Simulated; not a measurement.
Molecule: H2F2, charge 0, multiplicity 1. SMILES: F.F
Coordinates optimised at B3LYP-D3(BJ)/def2-TZVP:
```xyz
4

F      0.0522    -0.1126    -1.4136
H     -0.0002    -0.2197    -0.4895
F     -0.0549     0.0342     1.2965
H      0.0239     0.9251     1.5435
```

Task: Give the harmonic wavenumbers at B3LYP-D3(BJ)/def2-TZVP (finite differences of forces, unscaled).

Result: 165, 220, 465, 596, 3922, 4034 cm⁻¹. Zero-point energy 13.4 kcal/mol.

Task: From these and the geometry, give the ideal-gas thermochemistry at 298.15 K and 1 atm (rigid rotor, harmonic oscillator).

Result: Point group Cs, rotational symmetry number 1. Rotational constants 663, 6.921, 6.85 GHz. S(trans) 36.99, S(rot) 19.86, S(vib) 5.66, S(elec, spin only) 0.00, S 62.5 cal/(mol K). H(298) - H(0) 3.35 kcal/mol; G - E(el) -1.8 kcal/mol.
